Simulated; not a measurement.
Isolated molecules relaxed with PBE0-D4/def2-TZVP; ΔE leaves out vibrations. CCSD(T)/CBS adds triple-zeta CCSD(T) − MP2 to the extrapolated MP2 energy (def2 sets, frozen cores). This one scheme is used for every species. Functionals use def2-TZVPP. One conformer a species, not always the lowest.

`C#CCCC` + `[NH2][AlH][OH]` → `C[CH2][Al]([NH2])[OH]` + `C#CC`  (formal exchange of groups at a C–C bond)

`C#CCCC`:

Cartesian coordinates in Å:
```
C -0.317 0.071 -3.001
C -0.203 0.357 -1.841
C -0.062 0.671 -0.430
C 0.062 -0.571 0.453
C 0.207 -0.213 1.920
H -0.419 -0.176 -4.031
H -0.925 1.266 -0.108
H 0.817 1.310 -0.291
H 0.923 -1.157 0.118
H -0.818 -1.202 0.301
H 0.296 -1.108 2.539
H 1.097 0.399 2.093
H -0.657 0.353 2.278
```

`[NH2][AlH][OH]`:

Z-matrix (Å, degrees):
```
N
Al 1 1.760
H 1 1.006 2 124.4
H 1 1.007 2 125.1 3 -180.0
O 2 1.698 1 116.8 3 -180.0
H 2 1.579 1 120.8 3 -0.1
H 5 0.955 2 123.2 1 180.0
```

`C[CH2][Al]([NH2])[OH]`:

```xyz
13

C    -1.642    0.667    0.615
C    -1.076   -0.578   -0.069
Al    0.845   -0.542   -0.407
N     1.820    0.862    0.059
O     1.565   -1.885   -1.161
H    -2.721    0.593    0.780
H    -1.470    1.569    0.021
H    -1.180    0.837    1.592
H    -1.586   -0.749   -1.025
H    -1.299   -1.471    0.526
H     2.811    0.975   -0.072
H     1.438    1.680    0.507
H     2.494   -1.960   -1.367
```

`C#CC`:

```xyz
7

C     1.062    0.989    0.886
C     0.313    0.291    0.261
C    -0.593   -0.552   -0.494
H     1.727    1.608    1.440
H    -0.116   -0.917   -1.407
H    -0.901   -1.419    0.095
H    -1.492    0.000   -0.780
```

| species | PBE-D4 energy (Eh) |
| --- | --- |
| `C#CCCC` | -195.08463 |
| `[NH2][AlH][OH]` | -374.68475 |
| `C[CH2][Al]([NH2])[OH]` | -453.24237 |
| `C#CC` | -116.53847 |

Task: Work out ΔE.

Result: ΔE = (-453.24237) + (-116.53847) − (-195.08463) − (-374.68475) = -0.01146 Eh = -30.1 kJ/mol. CCSD(T)/CBS gives -25.6 kJ/mol.

Largest T1 diagnostic among the species: 0.011.

In def2-TZVPP, CCSD(T) changes the Hartree–Fock value by −6.5 kJ/mol (the triples alone add −0.5 kJ/mol) and MP2 changes it by −6.4 kJ/mol. At CCSD(T), def2-SVP lies +10.5 kJ/mol from the extrapolated value and def2-TZVPP +1.6 kJ/mol.

Wall-clock times of runs on species here (7 to 13 atoms): PBE0-D4/def2-TZVPP single point (4 runs), 0.75 to 2.7 s each; PBE-D4/def2-TZVPP single point (4 runs), 0.7 to 2.6 s each; CCSD(T)/def2-SVP single point (4 runs), 0.45 to 6 s each; PBE0-D4/def2-TZVP relaxation (4 runs), 4.9 to 21 s each; CCSD(T)/def2-TZVPP single point (4 runs), 7 s to 2.9 min each; PBE0-D4/def2-TZVP vibrational analysis (4 runs), 21 s to 2.6 min each. They ran on 2 to 4 threads of Arm Neoverse V1 or Arm Neoverse V2 (where recorded). Some hosts were shared with other jobs. The program was a development build.
